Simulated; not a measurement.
```yaml
crystal:
  periodic: [false, false, false]
  atoms:
    - {symbol: C, position_ang: [-2.398304, 1.607217, -0.957542]}
    - {symbol: Si, position_ang: [0.037078, -1.228860, 0.662795]}
    - {symbol: O, position_ang: [1.386051, 0.219022, 3.694826]}
    - {symbol: Se, position_ang: [3.675835, -2.729868, -2.464443]}
    - {symbol: H, position_ang: [-3.471119, 0.770289, -2.935979]}
    - {symbol: H, position_ang: [-4.088910, 2.244649, 0.629460]}
    - {symbol: H, position_ang: [-1.138836, 3.568295, -1.541643]}
    - {symbol: H, position_ang: [-1.544897, -4.031391, 1.256457]}
    - {symbol: H, position_ang: [2.980668, -0.815264, 4.609836]}
    - {symbol: H, position_ang: [4.745033, 0.283268, -2.947165]}
basis:
  gaussian: {orbitals: STO-3G}
hamiltonian: {xc: {name: SVWN5}}
output: {forces: true}
```

```sh
$ dft run in.yaml --threads 4 --pin off --events-out ev --progress --plain --max-ram 10444MiB
```

Shortened log:

```
Functional definition: SVWN5
459 factors; integrals over basis functions are off by at most 1.9e-5 eV
mean field evaluation 1: about -75300.8471 eV, gradient 5.8e1 eV
mean field evaluation 2: about -74619.8668 eV, gradient 1.6e2 eV
mean field evaluation 4: about -75153.0059 eV, gradient 9.3e1 eV
mean field evaluation 8: about -75343.1883 eV, gradient 8.2e0 eV
mean field evaluation 16: about -75344.7444 eV, gradient 6.4e-1 eV
mean field evaluation 32: about -75344.7411 eV, gradient 5.3e-3 eV
mean field -75344.74112913 eV, -2768.8681659958 hartree, gradient 1.2e-6 eV, S^2 0.000000; 10 other end points of the search recorded, 0 dependent functions left out
reference -75344.74116974 eV, -2768.8681674882 hartree; 34, 34 occupied and 9, 9 virtual orbitals, 459 factors
Total energy: -75344.74116974 eV, -2768.8681674882 hartree
Atom 0 at    -2.398304     1.607217    -0.957542 Å, force    -1.553797     1.849204    -1.025751 eV/Å
Atom 1 at     0.037078    -1.228860     0.662795 Å, force    -0.467133    -0.844347     0.730630 eV/Å
Atom 2 at     1.386051     0.219022     3.694826 Å, force     2.748443    -2.267408     1.123632 eV/Å
Atom 3 at     3.675835    -2.729868    -2.464443 Å, force     0.411520     1.521140    -0.134035 eV/Å
Atom 4 at    -3.471119     0.770289    -2.935979 Å, force     1.254861     1.011848     2.336813 eV/Å
Atom 5 at    -4.088910     2.244649     0.629460 Å, force     1.975192    -0.735390    -1.882234 eV/Å
Atom 6 at    -1.138836     3.568295    -1.541643 Å, force    -1.510545    -2.306382     0.679674 eV/Å
Atom 7 at    -1.544897    -4.031391     1.256457 Å, force     0.753375     1.299855    -0.253005 eV/Å
Atom 8 at     2.980668    -0.815264     4.609836 Å, force    -3.086185     1.948203    -1.813273 eV/Å
Atom 9 at     4.745033     0.283268    -2.947165 Å, force    -0.525731    -1.476722     0.237549 eV/Å
Dipole moment:     0.051412    -0.165423     0.438624 e Å
```

In this input the geometry is stretched to more than twice its size. The run converged. The result belongs to that input, not to the molecule as meant.
